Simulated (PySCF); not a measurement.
The vertical singlet excitations below were computed for one of the candidates. Method used: TDDFT PBE0/def2-SVPD, vertical, gas phase, core orbitals frozen in the response (PySCF). Geometries: GFN2-xTB, one conformer each.

```
state  E (eV)       f   main configurations (H = HOMO, L = LUMO)
   S1    6.49  0.0050                                  H→L (96%)
   S2    7.11  0.0038      H-2→L (36%), H-3→L (31%), H-1→L (22%)
   S3    7.34  0.0003                   H-1→L (69%), H-2→L (15%)
   S4    7.36   0.014                                H→L+1 (92%)
   S5    7.56  0.0093                   H-3→L (44%), H-2→L (38%)
   S6    7.81  0.0021  H→L+2 (25%), H-2→L+1 (17%), H-1→L+1 (12%)
```

Triplets computed (Tamm–Dancoff): 5.93, 6.23 eV.

**Question.** Which candidate is it? All have the formula C6H6FNO2.
A. `N#C[C@@H]1OC[C@@]12CO[C@H]2F`
B. `CO/C=C(/C#N)O/C=C/F`
C. `C/C=C(\F)C(=O)OCC#N`
D. `O=CN[C@@H]1C=COC=C1F`
E. `COc1cc(F)cc[n+]1[O-]`

**Answer.** A. Its S1, at 6.49 eV, is the highest among the candidates; the nearest of the others has S1 at 5.26 eV. S1 is HOMO→LUMO (96%). Löwdin shares by element: HOMO oxygen 53% or more, carbon 17% or more, hydrogen 6% or more (atoms not listed hold the other 23%); LUMO carbon 31% or more, nitrogen 20%, oxygen 14% or more (atoms not listed hold the other 34%). At the same level the other candidates give, for their lowest levels:
- `CO/C=C(/C#N)O/C=C/F`: 4.81 eV (f 0.035); 4.93 eV (f 0.133); 5.92 eV (f 0.187); 6.06 eV (f 0.061); 6.20 eV (f 0.136); T1 3.30 eV; HOMO -6.62, LUMO -1.09 eV
- `O=CN[C@@H]1C=COC=C1F`: 5.26 eV (f 0.018); 5.80 eV (f 0.009); 6.18 eV (f 0.015); 6.23 eV (f 0.017); 6.54 eV (f 0.007); T1 4.00 eV; HOMO -6.89, LUMO -0.48 eV
- `C/C=C(\F)C(=O)OCC#N`: 5.21 eV (f 0.001); 5.71 eV (f 0.420); 6.87 eV (f 0.002); 7.07 eV (f 0.042); 7.14 eV (f 0.021); T1 3.52 eV; HOMO -8.02, LUMO -1.80 eV
- `COc1cc(F)cc[n+]1[O-]`: 4.07 eV (f 0.051); 4.50 eV (f 0.000); 4.75 eV (f 0.104); 5.16 eV (f 0.000); 5.78 eV (f 0.001); T1 2.77 eV; HOMO -6.21, LUMO -1.25 eV

Time and hardware: 5 timed runs behind this (TDDFT PBE0/def2-SVPD; inputs of 16 atoms) needed 50 s to 2 min of wall time each (median 60 s), on one thread of various Arm Neoverse and Intel Xeon processors. The hosts were shared with other jobs, which can slow a run.
